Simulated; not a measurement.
Values are calculated unless marked as measured or tabulated.
Species: Al2+. Configuration: [He] 2s2 2p4 3s1 4s2 (not the ground configuration). Level of theory: scalar-relativistic Kohn-Sham, PBE, spin-polarised, spherical densities, finite nucleus; open shells are filled with parallel spins first; Fermi nuclear charge, rms radius 3.061 fm (a radial shooting solver on a logarithmic mesh with Libxc functionals).

Local quantities along the radius. ELF = 1/(1 + alpha^2) is the electron localisation function; alpha = (tau - tau_W)/tau_unif compares the Pauli kinetic energy density with that of the uniform gas (summed over spins). tau is taken from the large components.

| r (bohr) | ELF | alpha |
|---|---|---|
| 0.009457 | 1.000 | 0.007467 |
| 0.01075 | 1.000 | 0.007803 |
| 0.01222 | 1.000 | 0.008210 |
| 0.01388 | 1.000 | 0.008704 |
| 0.01578 | 1.000 | 0.009306 |
| 0.01793 | 1.000 | 0.01005 |
| 0.02038 | 1.000 | 0.01097 |
| 0.02317 | 1.000 | 0.01212 |
| 0.02633 | 1.000 | 0.01359 |
| 0.03017 | 1.000 | 0.01563 |
| 0.03429 | 1.000 | 0.01817 |
| 0.03897 | 1.000 | 0.02157 |
| 0.04429 | 0.999 | 0.02623 |
| 0.05034 | 0.999 | 0.03279 |
| 0.05721 | 0.998 | 0.04227 |
| 0.06502 | 0.997 | 0.05640 |
| 0.0739 | 0.994 | 0.07819 |
| 0.08399 | 0.987 | 0.1130 |
| 0.09546 | 0.972 | 0.1704 |
| 0.1085 | 0.933 | 0.2682 |
| 0.1233 | 0.840 | 0.4366 |
| 0.1402 | 0.658 | 0.7214 |
| 0.1593 | 0.425 | 1.162 |
| 0.181 | 0.255 | 1.708 |
| 0.2058 | 0.184 | 2.107 |
| 0.2339 | 0.192 | 2.053 |
| 0.2658 | 0.280 | 1.602 |
| 0.3021 | 0.453 | 1.099 |
| 0.3433 | 0.644 | 0.7440 |
| 0.3902 | 0.774 | 0.5402 |
| 0.4435 | 0.840 | 0.4358 |
| 0.5041 | 0.866 | 0.3936 |
| 0.5729 | 0.862 | 0.4005 |
| 0.6512 | 0.820 | 0.4687 |
| 0.7401 | 0.702 | 0.6523 |
| 0.8411 | 0.459 | 1.085 |
| 0.956 | 0.211 | 1.934 |
| 1.087 | 0.112 | 2.820 |
| 1.235 | 0.130 | 2.584 |
| 1.404 | 0.304 | 1.514 |
| 1.595 | 0.596 | 0.8240 |
| 1.828 | 0.529 | 0.9435 |
| 2.077 | 0.083 | 3.335 |
| 2.361 | 0.029 | 5.807 |
| 2.683 | 0.035 | 5.244 |
| 3.05 | 0.227 | 1.847 |
| 3.466 | 0.818 | 0.4718 |
| 3.939 | 0.983 | 0.1296 |
| 4.477 | 0.998 | 0.04227 |
| 5.089 | 1.000 | 0.01637 |
| 5.783 | 1.000 | 0.007143 |
| 6.573 | 1.000 | 0.003354 |
| 7.471 | 1.000 | 0.001679 |
| 8.491 | 1.000 | 0.0008965 |
| 9.65 | 1.000 | 0.0005054 |
| 10.97 | 1.000 | 0.0002955 |

On this mesh the ELF has minima near r = 0.21, 1.1, 2.4 bohr, which separate the shells, and maxima near 0.50 (0.87), 1.6 (0.60).

Time and hardware: the calculation behind this took 0.17 s of wall time on one thread (processor not recorded).
